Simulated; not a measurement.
Values are calculated unless marked as measured or tabulated.
The helium ion He+, configuration 1s1 (the NIST ground configuration). Code: a radial shooting solver on a logarithmic mesh with Libxc functionals. Model: scalar-relativistic Kohn-Sham, LDA (Slater exchange, VWN5 correlation), spin-polarised, spherical densities, point nucleus; open shells are filled with parallel spins first.

Unscreened Slater integrals over Kohn-Sham orbitals (cm^-1). They are taken over the spin-up orbitals. Empty in this configuration: 2s.

| integral | value |
|---|---|
| F0(1s,1s) | 267540 |
| F0(1s,2s) | 75740 |
| G0(1s,2s) | 6523.4 |
| F0(2s,2s) | 53712 |

Time and hardware: the calculation behind this took 0.06 s of wall time on one thread (processor not recorded).
